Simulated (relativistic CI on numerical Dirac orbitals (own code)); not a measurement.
**Rn LXII: sensitivity of the levels to the model**

Base calculation: Dirac-Coulomb-Breit CI, separate exchange-only KLI orbitals for each configuration, model QED (radiative potential, 1s self-energy scaled to tabulated hydrogen-like ionisation energies), unscaled Slater integrals.

CI space (outside the closed core [Ne]): 3s²3p⁶3d⁷, 3s²3p⁵3d⁸, 3s²3p⁴3d⁹, 3s3p⁶3d⁸, 3p⁶3d⁹, 3s3p⁵3d⁹, 3s²3p⁶3d⁶4s, 3s²3p⁶3d⁶4p, 3s²3p⁴3d⁸4s, 3s²3p⁶3d⁶4d, 3s²3p⁴3d⁸4p, 3s²3p⁵3d⁷4s, 3s²3p⁶3d⁶4f, 3s²3p⁵3d⁷4p, 3s²3p⁶3d⁵4s², 3s3p⁶3d⁷4s. Levels of other configurations are missing.

The lowest level and the first level of each name with at least 55 % of one term (blank where a level has no safe partner in the second run):

```
            Level  Base (eV)  Shift (eV)
  3s²3p⁶3d⁷ ⁴F9/2      0.000       0.000
  3s²3p⁶3d⁷ ⁴F7/2    137.675      +0.476
  3s²3p⁶3d⁷ ⁴P5/2    153.180      -0.925
 3s²3p⁶3d⁷ ²H11/2    155.344      -1.629
  3s²3p⁶3d⁷ ²F7/2    165.011      -2.234
  3s²3p⁶3d⁷ ²F5/2    169.787      -2.775
  3s²3p⁶3d⁷ ²D3/2    192.978      -4.766
  3s²3p⁶3d⁷ ⁴F5/2    283.624      +0.061
  3s²3p⁶3d⁷ ²H9/2    294.080      -1.216
3s²3p⁵3d⁸ ⁴G°11/2    557.716      +2.891
 3s²3p⁵3d⁸ ²D°5/2    572.277      +1.597
 3s²3p⁵3d⁸ ⁴F°9/2    581.109      +0.559
 3s²3p⁵3d⁸ ²P°3/2    614.185      -2.266
 3s²3p⁵3d⁸ ⁴G°9/2    705.214      +1.924
```

At this charge energies of transitions that change n are usually good to better than 1 %, and those within a shell (Δn = 0) to a few per cent.

(1) One thing was changed in a second run, which moved the levels as shown. Which?
A. valence Slater integrals scaled by 0.9
B. QED terms removed
C. configuration mixing switched off
D. Breit term removed
E. one mean potential for all configurations

Results:

(1) A. Valence Slater integrals scaled by 0.9. Scaling acts on the splittings between terms and on the mixing, and leaves the fine structure of pure LS terms nearly alone; in jj coupling it moves the levels of one term differently.

LS names give the leading component of a level, which can be under half, so a name can repeat, a term be missing and a line seem to break the LS rules.

Two timed runs behind this took 1.5 s of wall time each, on one thread (processor not recorded).
